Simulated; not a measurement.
Reactions of C$_{3}$H$_{8}$S, SMILES `CC(C)S`.

Computed with an electronic-structure code on PBE0-D4/def2-TZVP structures; ΔE is electronic, products minus reactants. CBS: MP2 limit from def2 TZ/QZ plus the TZ coupled-cluster correction, frozen cores. This one scheme is used for every species, atoms too. Open shells (•) are unrestricted, without spin–orbit coupling. Spin–orbit coupling would lower the free atoms: a little for C, S. def2 core potentials past Kr. Bonds to In are less sure, by a few kJ/mol each and by 10 to 20 or more in all where they break to atoms, as the def2 sets lack core-valence functions. One conformer a species, not always the lowest.

Order these by ΔE at CCSD(T)/CBS, lowest first. (Estimate.)
A. `CC(C)S` → `[CH2]` (triplet) + `CCS`
B. `CC(C)S` → `C[CH]C`• + `[SH]`•
C. `CC(C)S` + `[OH][In]([Cl])[Cl]` → `CC(C)[O][In]([Cl])[Cl]` + H₂S
D. `CC(C)S` → 3 C• + 8 H• + S•
E. `CC(C)S` + `CCCCS` → `CCCCSC` + `CCS`

E (+12.7 kJ/mol), C (+21.7 kJ/mol), B (+329.6 kJ/mol), A (+443.5 kJ/mol), D (+4461.9 kJ/mol).

Largest T1 diagnostic: 0.014, for `[OH][In]([Cl])[Cl]`.

Wall times of runs on species here: PBE0-D4/def2-TZVP vibrational analysis (8 runs), 1.9 s to 4.7 min each. They ran on 2 to 4 threads of various AMD EPYC, Arm Neoverse and Intel Xeon processors (where recorded). Some shared hosts; development build.
